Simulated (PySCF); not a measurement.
All values below come from M06-2X/def2-TZVP // PBE0-D3(BJ)/def2-TZVP run with PySCF.

```python
import json, numpy as np
from pyscf import gto, dft
from fastk import lowrank_exchange
atoms = """
O     -0.128297     0.279610     2.102512
Si    -0.145593    -0.448646     0.611222
Si     1.881176    -0.169678    -0.541733
Si    -1.911874     0.497369    -0.594445
H      0.561665     0.014781     2.713104
H     -0.378774    -1.921014     0.737823
H      1.833595    -0.924114    -1.824550
H      3.024848    -0.684187     0.264690
H      2.133477     1.266098    -0.840951
H     -3.210982     0.322319     0.108710
H     -1.673087     1.948160    -0.818070
H     -1.986154    -0.180697    -1.918315
"""
def scf(charge, spin, dm0=None):
    mol = gto.M(atom=atoms, basis='def2-tzvp', ecp={}, charge=charge, spin=spin, verbose=4, max_memory=5040)
    mf = dft.KS(mol, xc='m062x').density_fit(auxbasis="def2-universal-jkfit")
    mf.grids.level = 4
    mf.conv_tol = 1e-8
    mf.max_cycle = 60
    mf.kernel(dm0)
    if not mf.converged:
        mf = mf.newton().run(mf.mo_coeff, mf.mo_occ).undo_soscf()
    return mf
mf = scf(0, 0)
lowrank_exchange(mf)  # same exchange matrices as the stock routine, built faster for response steps
e, occ = np.ravel(mf.mo_energy), np.ravel(mf.mo_occ)
ev = 27.211386245988
occupied, empty = np.sort(e[occ > 0]) * ev, np.sort(e[occ == 0]) * ev
print("highest occupied levels (eV):", np.round(occupied[-6:], 3))
print("lowest empty levels (eV):", np.round(empty[:6], 3))
res = dict(converged=bool(mf.converged), energy=mf.e_tot, dispersion=float(mf.get_dispersion()) if mf.do_disp() else 0.0, nlc=bool(mf.do_nlc()), nao=mf.mol.nao, cycles=mf.cycles,
           occupied=occupied[-8:].tolist(), empty=empty[:8].tolist(), dipole=mf.dip_moment().tolist(), s2=float(mf.spin_square()[0]),
           mulliken=mf.mulliken_pop(verbose=3)[1].tolist(), meta_lowdin=mf.mulliken_meta(verbose=3)[1].tolist())
mf.grids = dft.gen_grid.Grids(mf.mol).set(level=2).build()  # coarser grid for the response steps
for singlet, n in ((True, 6), (False, 3)):
    td = mf.TDA(); td.singlet = singlet; td.nstates = n; td.conv_tol = 1e-4; td.kernel(); td.analyze(verbose=3)
    res["singlets" if singlet else "triplets"] = dict(e=(td.e * ev).tolist(), converged=np.ravel(td.converged).tolist(), f=td.oscillator_strength().tolist() if singlet else None)
dm = mf.make_rdm1()
res["vertical"] = []
for charge, spin in [(1, 1)]:
    ion = scf(charge, spin, np.array([dm / 2, dm / 2]) if dm.ndim == 2 else dm.sum(0))
    res["vertical"].append(dict(charge=charge, spin=spin, energy=ion.e_tot, converged=bool(ion.converged), s2=float(ion.spin_square()[0]), homo=float(np.ravel(ion.mo_energy)[np.ravel(ion.mo_occ) > 0].max() * ev)))
json.dump(res, open("result.json", "w"))
```

Output (fastk is a local helper that only speeds up exchange builds; the second block of atomic charges is the meta-Löwdin one):

```
nuclear repulsion = 274.271278216351
number of shells = 82
number of NR pGTOs = 299
number of NR cGTOs = 190
basis = def2-tzvp
ecp = {}

******** <class 'pyscf.df.df_jk.DFRKS'> ********
method = DFRKS
initial guess = minao
damping factor = 0
level_shift factor = 0
DIIS = <class 'pyscf.scf.diis.CDIIS'>
diis_start_cycle = 1
diis_space = 8
diis_damp = 0
SCF conv_tol = 1e-08
SCF conv_tol_grad = None
SCF max_cycles = 60
direct_scf = False
XC library pyscf.dft.libxc version 7.1.2
    S. Lehtola, C. Steigemann, M. J. T. Oliveira, and M. A. L. Marques,  SoftwareX 7, 1–5 (2018)
XC functionals = m062x
    Y. Zhao and D. G. Truhlar,  Theor. Chem. Acc. 120, 215 (2008)
    Y. Zhao and D. G. Truhlar,  Theor. Chem. Acc. 120, 215 (2008)
radial grids:
    Treutler-Ahlrichs [JCP 102, 346 (1995); DOI:10.1063/1.469408] (M4) radial grids

becke partition: Becke, JCP 88, 2547 (1988); DOI:10.1063/1.454033
grids dens level: 4
symmetrized grids: False
small_rho_cutoff = 0
Initial guess from minao.
tot grids = 240680
******** <class 'pyscf.df.df.DF'> ********
auxbasis = def2-universal-jkfit
init E= -948.348431985304
  HOMO = -0.279924311024421  LUMO = -0.0542304128577679  gap/eV = 6.14144
cycle= 1 E= -948.415189224695  delta_E= -0.0668  |g|= 0.627  |ddm|= 2.37
  HOMO = -0.275562140290703  LUMO = -0.00499068747863434  gap/eV = 7.36262
cycle= 2 E= -948.376698218971  delta_E= 0.0385  |g|= 0.812  |ddm|= 0.748
  HOMO = -0.317707517651981  LUMO = -0.00418240771402927  gap/eV = 8.53145
cycle= 3 E= -948.491643100896  delta_E= -0.115  |g|= 0.0489  |ddm|= 0.461
  HOMO = -0.314246172931961  LUMO = 0.00143595196979373  gap/eV = 8.59015
cycle= 4 E= -948.492223261833  delta_E= -0.00058  |g|= 0.0124  |ddm|= 0.0486
  HOMO = -0.31636056640434  LUMO = 0.000516284628116593  gap/eV = 8.62266
cycle= 5 E= -948.492263955016  delta_E= -4.07e-05  |g|= 0.00222  |ddm|= 0.0124
  HOMO = -0.315868476252674  LUMO = 0.000895206523115499  gap/eV = 8.61958
cycle= 6 E= -948.492265832356  delta_E= -1.88e-06  |g|= 0.000901  |ddm|= 0.00326
  HOMO = -0.31607171088116  LUMO = 0.000765291272944109  gap/eV = 8.62157
cycle= 7 E= -948.492266099601  delta_E= -2.67e-07  |g|= 0.000167  |ddm|= 0.00102
  HOMO = -0.316059556942848  LUMO = 0.000778841589162128  gap/eV = 8.62161
cycle= 8 E= -948.492266109032  delta_E= -9.43e-09  |g|= 3.61e-05  |ddm|= 0.00022
  HOMO = -0.316060675366559  LUMO = 0.000777778005639344  gap/eV = 8.62161
Extra cycle  E= -948.492266109404  delta_E= -3.72e-10  |g|= 1.93e-05  |ddm|= 5.11e-05
converged SCF energy = -948.492266109404
highest occupied levels (eV): [-11.203 -11.103 -10.996 -10.969  -9.514  -8.6  ]
lowest empty levels (eV): [0.021 0.841 1.186 1.266 1.995 2.17 ]
Dipole moment(X, Y, Z, Debye):  0.88997, -0.65461,  0.55358
 ** Mulliken atomic charges  **
charge of    0O =     -0.54976
charge of    1Si =      0.29658
charge of    2Si =      0.00205
charge of    3Si =      0.02876
charge of    4H =      0.33090
charge of    5H =     -0.03149
charge of    6H =     -0.01147
charge of    7H =     -0.01992
charge of    8H =     -0.00966
charge of    9H =     -0.01130
charge of   10H =     -0.00999
charge of   11H =     -0.01468
 ** Mulliken atomic charges  **
charge of    0O =     -0.76647
charge of    1Si =      0.58100
charge of    2Si =      0.19102
charge of    3Si =      0.22071
charge of    4H =      0.35171
charge of    5H =     -0.11391
charge of    6H =     -0.07605
charge of    7H =     -0.08050
charge of    8H =     -0.07799
charge of    9H =     -0.07258
charge of   10H =     -0.07684
charge of   11H =     -0.08010
tot grids = 89968

******** <class 'pyscf.tdscf.rks.TDA'> for <class 'pyscf.df.df_jk.DFRKS'> ********
nstates = 6 singlet
deg_eia_thresh = 1.000e-03
wfnsym = None
conv_tol = 0.0001
eigh lindep = 1e-12
eigh level_shift = 0
eigh max_cycle = 100

Excitation energies (eV)
[5.66094902 6.44214488 6.62823566 7.12182013 7.32719103 7.62422057]

** Singlet excitation energies and oscillator strengths **
Excited State   1:      5.66095 eV    219.02 nm  f=0.0370
Excited State   2:      6.44214 eV    192.46 nm  f=0.0070
Excited State   3:      6.62824 eV    187.05 nm  f=0.1274
Excited State   4:      7.12182 eV    174.09 nm  f=0.0368
Excited State   5:      7.32719 eV    169.21 nm  f=0.2884
Excited State   6:      7.62422 eV    162.62 nm  f=0.0202

******** <class 'pyscf.tdscf.rks.TDA'> for <class 'pyscf.df.df_jk.DFRKS'> ********
nstates = 3 triplet
deg_eia_thresh = 1.000e-03
wfnsym = None
conv_tol = 0.0001
eigh lindep = 1e-12
eigh level_shift = 0
eigh max_cycle = 100

Excitation energies (eV)
[5.08586204 5.91308938 5.98852731]

** Triplet excitation energies and oscillator strengths **
Excited State   1:      5.08586 eV    243.78 nm  f=0.0000
Excited State   2:      5.91309 eV    209.68 nm  f=0.0000
Excited State   3:      5.98853 eV    207.04 nm  f=0.0000

nuclear repulsion = 274.271278216351
number of shells = 82
number of NR pGTOs = 299
number of NR cGTOs = 190
basis = def2-tzvp
ecp = {}

******** <class 'pyscf.df.df_jk.DFUKS'> ********
method = DFUKS
initial guess = minao
damping factor = 0
level_shift factor = 0
DIIS = <class 'pyscf.scf.diis.CDIIS'>
diis_start_cycle = 1
diis_space = 8
diis_damp = 0
SCF conv_tol = 1e-08
SCF conv_tol_grad = None
SCF max_cycles = 60
direct_scf = False
number electrons alpha = 29  beta = 28
XC library pyscf.dft.libxc version 7.1.2
    S. Lehtola, C. Steigemann, M. J. T. Oliveira, and M. A. L. Marques,  SoftwareX 7, 1–5 (2018)
XC functionals = m062x
    Y. Zhao and D. G. Truhlar,  Theor. Chem. Acc. 120, 215 (2008)
    Y. Zhao and D. G. Truhlar,  Theor. Chem. Acc. 120, 215 (2008)
radial grids:
    Treutler-Ahlrichs [JCP 102, 346 (1995); DOI:10.1063/1.469408] (M4) radial grids

becke partition: Becke, JCP 88, 2547 (1988); DOI:10.1063/1.454033
grids dens level: 4
symmetrized grids: False
small_rho_cutoff = 0
tot grids = 240680
******** <class 'pyscf.df.df.DF'> ********
auxbasis = def2-universal-jkfit
init E= -948.492266109404
  alpha nocc = 29  HOMO = -0.316059475472248  LUMO = 0.000778981299093536
  beta  nocc = 28  HOMO = -0.349615417494166  LUMO = -0.31605947547225

WARN: HOMO -0.316059475472248 >= LUMO -0.31605947547225

cycle= 1 E= -948.108912992883  delta_E= 0.383  |g|= 0.191  |ddm|= 0.482
  alpha nocc = 29  HOMO = -0.593368726208919  LUMO = -0.2347013110942
  beta  nocc = 28  HOMO = -0.582769099981256  LUMO = -0.451253549473364
  HOMO = -0.582769099981  LUMO = -0.451253549473  gap/eV = 3.57872
cycle= 2 E= -948.128909500479  delta_E= -0.02  |g|= 0.141  |ddm|= 0.423
  alpha nocc = 29  HOMO = -0.547053532041126  LUMO = -0.189075523982032
  beta  nocc = 28  HOMO = -0.540376767966871  LUMO = -0.39454136815057
  HOMO = -0.540376767967  LUMO = -0.394541368151  gap/eV = 3.96838
cycle= 3 E= -948.141824054555  delta_E= -0.0129  |g|= 0.013  |ddm|= 0.144
  alpha nocc = 29  HOMO = -0.543416053288823  LUMO = -0.185494694604971
  beta  nocc = 28  HOMO = -0.536514014324246  LUMO = -0.387497087835996
  HOMO = -0.536514014324  LUMO = -0.387497087836  gap/eV = 4.05496
cycle= 4 E= -948.141952131334  delta_E= -0.000128  |g|= 0.00603  |ddm|= 0.0201
  alpha nocc = 29  HOMO = -0.54378063872971  LUMO = -0.185218008317943
  beta  nocc = 28  HOMO = -0.536303672317163  LUMO = -0.38669499226522
  HOMO = -0.536303672317  LUMO = -0.386694992265  gap/eV = 4.07106
cycle= 5 E= -948.141971932172  delta_E= -1.98e-05  |g|= 0.0037  |ddm|= 0.00646
  alpha nocc = 29  HOMO = -0.544152050160046  LUMO = -0.185339680440097
  beta  nocc = 28  HOMO = -0.536364143939536  LUMO = -0.386663146205706
  HOMO = -0.53636414394  LUMO = -0.386663146206  gap/eV = 4.07357
cycle= 6 E= -948.141978836614  delta_E= -6.9e-06  |g|= 0.00138  |ddm|= 0.00296
  alpha nocc = 29  HOMO = -0.544281573752061  LUMO = -0.185437564448754
  beta  nocc = 28  HOMO = -0.536487799946843  LUMO = -0.386630459322205
  HOMO = -0.536487799947  LUMO = -0.386630459322  gap/eV = 4.07783
cycle= 7 E= -948.14198024348  delta_E= -1.41e-06  |g|= 0.000361  |ddm|= 0.00139
  alpha nocc = 29  HOMO = -0.544336405625982  LUMO = -0.185467965897585
  beta  nocc = 28  HOMO = -0.5365299258376  LUMO = -0.386617928367286
  HOMO = -0.536529925838  LUMO = -0.386617928367  gap/eV = 4.07931
cycle= 8 E= -948.141980569167  delta_E= -3.26e-07  |g|= 0.000138  |ddm|= 0.000791
  alpha nocc = 29  HOMO = -0.544336040858469  LUMO = -0.185468541366159
  beta  nocc = 28  HOMO = -0.536521671637389  LUMO = -0.386611755054702
  HOMO = -0.536521671637  LUMO = -0.386611755055  gap/eV = 4.07926
cycle= 9 E= -948.141980675068  delta_E= -1.06e-07  |g|= 0.000104  |ddm|= 0.000488
  alpha nocc = 29  HOMO = -0.544337627040801  LUMO = -0.185470752358738
  beta  nocc = 28  HOMO = -0.536525461956825  LUMO = -0.386611327450169
  HOMO = -0.536525461957  LUMO = -0.38661132745  gap/eV = 4.07937
cycle= 10 E= -948.141980707359  delta_E= -3.23e-08  |g|= 4.84e-05  |ddm|= 0.000235
  alpha nocc = 29  HOMO = -0.544332265239885  LUMO = -0.185467644928731
  beta  nocc = 28  HOMO = -0.536519345090097  LUMO = -0.386605439362185
  HOMO = -0.53651934509  LUMO = -0.386605439362  gap/eV = 4.07937
cycle= 11 E= -948.141980730058  delta_E= -2.27e-08  |g|= 3.08e-05  |ddm|= 0.000289
  alpha nocc = 29  HOMO = -0.544334482375437  LUMO = -0.185468083830466
  beta  nocc = 28  HOMO = -0.53651897092304  LUMO = -0.386604814029852
  HOMO = -0.536518970923  LUMO = -0.38660481403  gap/eV = 4.07937
cycle= 12 E= -948.141980736909  delta_E= -6.85e-09  |g|= 1.75e-05  |ddm|= 0.000162
  alpha nocc = 29  HOMO = -0.544334726719382  LUMO = -0.185467739547067
  beta  nocc = 28  HOMO = -0.536519338413993  LUMO = -0.386604189018172
  HOMO = -0.536519338414  LUMO = -0.386604189018  gap/eV = 4.07940
Extra cycle  E= -948.141980738008  delta_E= -1.1e-09  |g|= 1.17e-05  |ddm|= 4.06e-05
converged SCF energy = -948.141980738008  <S^2> = 0.7554614  2S+1 = 2.005454
```

Cost: around 15 core-minutes (rough).
